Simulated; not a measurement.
Input (B2GP-PLYP/def2-TZVP):

Input:
```yaml
crystal:
  periodic: [false, false, false]
  atoms:
    - {symbol: Lu, position_ang: [0.15302992, -0.14736871, -0.20865338]}
    - {symbol: F, position_ang: [-1.78418057, -0.04313885, 0.46315687]}
    - {symbol: F, position_ang: [-0.79075941, 1.66557719, -0.01509138]}
    - {symbol: F, position_ang: [1.36770395, -0.45986298, 1.19797781]}
basis:
  gaussian:
    orbitals: def2-TZVP
hamiltonian:
  xc: {name: B2GP-PLYP}
total_charge: 1
magnetization: {spin_polarized: true, initial_magnetization: 1}
correlation: {electrons: outside_noble_gas}
```

End of the output:

```
integrals: 0.37 GiB planned
1304 factors; integrals over basis functions are off by at most 1.1e-3 eV
mean field: 1.50 GiB planned
mean field evaluation 1: about -41714.3802 eV, gradient 6.1e1 eV
mean field evaluation 2: about -41714.3880 eV, gradient 6.1e1 eV
mean field evaluation 4: about -41725.2259 eV, gradient 1.9e1 eV
mean field evaluation 8: about -41725.6178 eV, gradient 4.3e-1 eV
mean field evaluation 16: about -41725.6199 eV, gradient 4.2e-3 eV
mean field evaluation 32: about -41725.6199 eV, gradient 2.2e-6 eV
mean field -41725.61986208 eV, -1533.3882472905 hartree, gradient 2.2e-6 eV, S^2 0.777522; 4 other end points of the search recorded, 0 dependent functions left out
23 core orbitals not correlated, not the lowest: weight in the atoms' cores, before any rotation towards them, 0.543 or more for the frozen orbitals, at most 0.456 for the correlated occupied ones
reference -41725.61997764 eV, -1533.3882515372 hartree; 12, 11 occupied and 154, 155 virtual orbitals, 1304 factors
second order -24.94450305 eV of doubles, -0.00000000 eV of singles
Total energy: -41734.59999874 eV, -1533.7182612257 hartree
```

The spin state was set by rule; other spins were not relaxed.
